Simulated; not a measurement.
The structure below was handed to an optimiser as a first guess. CrH, multiplicity 8.

```xyz
2

Cr    -0.0090    -0.0013    -0.8751
H      0.0090     0.0013     0.8751
```
Charge 0, spin multiplicity 8.

### Question
Does this structure survive relaxation with r2SCAN/def2-TZVP, unrestricted, and what comes out?

### Answer
After 13 energy evaluations the energy has fallen by 96.5 kJ/mol and it ends as separated Cr + H (closest contact Cr1···H2 5.2 Å). Against the intended bonding: No longer counted as bonds: Cr1–H2 (1.75 → 5.16 Å). The end point (C∞v): shallow minimum of a very loose contact (lowest mode 26 cm⁻¹).

Final geometry:
```xyz
2

Cr    -0.0266    -0.0038    -2.5816
H      0.0266     0.0038     2.5816
```

At this level the state lies 209.3 kJ/mol above the end found at multiplicity 6. At the end point <S²> = 15.75. Which piece holds the spin is not read from the run. Distances between the pieces and their soft modes are only loosely converged. Bonds are judged by distance (1.2 times the sum of covalent radii, 1.32 for bridging hydrogen, 1.5 where pieces are held stiffly; atoms across a flat four-ring of two O, N, S or halogen bridges, and doubly bridged s-block atoms, are not joined).
